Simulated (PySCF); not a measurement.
Field gradients from PBE0/pcSseg-1 densities (PySCF, non-relativistic) at GFN2-xTB geometries, isolated species, one conformer each; χzz is the principal value of largest magnitude, with Q(14N) = 0.02044 b, Q(33S) = −0.0678 b, Q(17O) = −0.0256 b. GFN2-xTB bond lengths can be off by several hundredths of an ångström, more for odd bonds, and the gradients follow them. A larger basis could move these couplings by a tenth or more.

Question: Rank these 14N sites by the size of the quadrupole coupling, smallest first.
A. N8 (pyridine-type nitrogen) in `[CH3:1][C:2](=[O:3])[c:4]1[cH:5][n:6]([CH3:7])[n:8][c:9]1[SiH3:10]`
B. The silicon-bound nitrogen of `C[SiH2]S[Si@@H]1NC[Si@@H]1[SiH3]`
C. N4 (silicon-bound nitrogen) in `[CH3:1][CH2:2][CH2:3][NH:4][SiH2:5][SiH2:6][NH2:7]`
D. N7 (pyrrole-type nitrogen) in `[CH3:1][C:2](=[O:3])[c:4]1[cH:5][n:6][n:7]([CH3:8])[c:9]1[SiH3:10]`
E. The hydrazine nitrogen of `CN1CCCN1C`
F. The pyridine-type nitrogen of `C[Si](C)(C)c1ccpcn1`

Answer: D (2.921 MHz), B (4.682 MHz), C (4.992 MHz), A (5.279 MHz), F (5.674 MHz), E (7.067 MHz).

Question: Rank these 33S sites by the size of the quadrupole coupling, smallest first.
A. The sulfide sulfur of `NP1CCSCC1`
B. The sulfur bonded to 2 Si of `CN[Si@@H]1[SiH2][SiH2]S[Si@H]1C`
C. The sulfonyl sulfur of `CC(F)(F)S(=O)(=O)Cl`
D. The sulfur bonded to 2 Si of `C[SiH2]S[Si@@H]1NC[Si@@H]1[SiH3]`

Answer: C (14.99 MHz), D (22.44 MHz), B (25.58 MHz), A (48.40 MHz).

Question: Rank these 17O sites by the size of the quadrupole coupling, smallest first.
A. The sulfonyl oxygen of `CC(F)(F)S(=O)(=O)Cl`
B. The ketone oxygen of `CC(=O)c1cnn(C)c1[SiH3]`
C. The ketone oxygen of `CC(=O)c1cn(C)nc1[SiH3]`
D. The carbonyl oxygen of `O=C(Cl)/C([SiH3])=C/C(F)(F)F`

Answer: A (7.537 MHz), D (9.645 MHz), B (10.46 MHz), C (11.11 MHz).

All sites together:

| nucleus | site | Vzz (au) | η | χzz (MHz) |
| --- | --- | --- | --- | --- |
| 14N | the pyridine-type nitrogen of C[Si](C)(C)c1ccpcn1 | -1.181 | 0.43 | -5.674 |
| 14N | N7 (pyrrole-type nitrogen) in [CH3:1][C:2](=[O:3])[c:4]1[cH:5][n:6][n:7]([CH3:8])[c:9]1[SiH3:10] | -0.608 | 0.53 | -2.921 |
| 14N | N8 (pyridine-type nitrogen) in [CH3:1][C:2](=[O:3])[c:4]1[cH:5][n:6]([CH3:7])[n:8][c:9]1[SiH3:10] | -1.099 | 0.54 | -5.279 |
| 14N | N4 (silicon-bound nitrogen) in [CH3:1][CH2:2][CH2:3][NH:4][SiH2:5][SiH2:6][NH2:7] | -1.039 | 0.35 | -4.992 |
| 14N | the hydrazine nitrogen of CN1CCCN1C | -1.472 | 0.31 | -7.067 |
| 14N | the silicon-bound nitrogen of C[SiH2]S[Si@@H]1NC[Si@@H]1[SiH3] | -0.975 | 0.43 | -4.682 |
| 33S | the sulfur bonded to 2 Si of C[SiH2]S[Si@@H]1NC[Si@@H]1[SiH3] | -1.409 | 0.86 | 22.44 |
| 33S | the sulfur bonded to 2 Si of CN[Si@@H]1[SiH2][SiH2]S[Si@H]1C | -1.606 | 0.74 | 25.58 |
| 33S | the sulfide sulfur of NP1CCSCC1 | -3.038 | 0.58 | 48.40 |
| 33S | the sulfonyl sulfur of CC(F)(F)S(=O)(=O)Cl | 0.941 | 0.06 | -14.99 |
| 17O | the sulfonyl oxygen of CC(F)(F)S(=O)(=O)Cl | 1.253 | 0.26 | -7.537 |
| 17O | the ketone oxygen of CC(=O)c1cn(C)nc1[SiH3] | -1.847 | 0.32 | 11.11 |
| 17O | the carbonyl oxygen of O=C(Cl)/C([SiH3])=C/C(F)(F)F | -1.604 | 0.48 | 9.645 |
| 17O | the ketone oxygen of CC(=O)c1cnn(C)c1[SiH3] | -1.738 | 0.23 | 10.46 |

Timing: 10 timed runs behind this (PBE0/pcSseg-1 NMR shielding; inputs of 11 to 22 atoms) took 18 s to 3.2 min of wall time each (median 1.7 min), on one thread of various Arm Neoverse and Intel Xeon processors (where recorded). Some hosts were shared with other jobs, which can slow a run.
